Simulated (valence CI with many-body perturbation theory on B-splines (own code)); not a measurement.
Questions on Th40+

Computed by configuration interaction combined with many-body perturbation theory (CI+MBPT): four valence electrons over a frozen Dirac-Fock core [Kr] 4d10, radial functions for each j: 8 s, 8 p, 9 d, 9 f, 6 g, 3 h, 2 i, with the one-electron correlation potential Σ1 (screened to all orders), the two-electron term Σ2, the three-electron term Σ3, Breit, model QED; selected single and double excitations, second order for the rest (own B-spline code, finite nucleus).

No measured spectrum was set against this ion. As an estimate, large intervals hold to a few tenths of a per cent, small ones and those within an open d or f shell to about a per cent. Core correlation moves these levels by up to 7900 cm⁻¹, and in measured spectra 5 to 20 % of such shifts remained as error; rates that hang on mixing are uncertain with them. Only levels of the ground parity were solved; by the run's estimate the other parity begins above the list, which can be wrong where configurations are misplaced.

Levels are named by their leading jj configuration (3d3/2^4 stands for four electrons in 3d with j = 3/2), which in mixed levels can hold well under half, so a name can repeat and another be missing.

Rates and lifetimes use the calculated energies. Strong lines usually hold to 10 to 20 %, long lifetimes can be off by a factor of two.

**Question.** What is the ground level?

**Answer.** (4f5/2^4) J=4, composition 51 % 4f4 5I + 35 % 4f4 3H + 6 % 4f4 1G, g = 0.731.

**Question.** Name the longest-lived excited levels whose lifetime is computed, and their main decay.

**Answer.** (4f5/2^4) J=2 at 44458 cm⁻¹ lives 29.6 s, mostly by E2 to (4f5/2^4) J=4; (4f5/2^3 4f7/2) J=8 at 124660 cm⁻¹ lives 265 ms, mostly by M1 to (4f5/2^3 4f7/2) J=7; (4f5/2^4) J=0 at 129640 cm⁻¹ lives 216 ms, mostly by E2 to (4f5/2^4) J=2.

**Question.** What is the ionisation energy?

**Answer.** 1822.1 eV; NIST lists 1830 ± 90 eV (theoretical).

**Question.** How well does LS coupling describe the low levels?

**Answer.** Among the lowest 20 levels the leading LS term, summed over configurations, holds 44 % on average. For single configurations the figures are 44 % in LS and 88 % in jj coupling. Terms mix most in the J = 5 level at 151690 cm⁻¹, where the leading one holds 27 %.

Cost: the calculation behind this needed 3.5 min of wall time on one thread of Intel Xeon 6975P-C (Granite Rapids). The host was shared, so the time is rough.
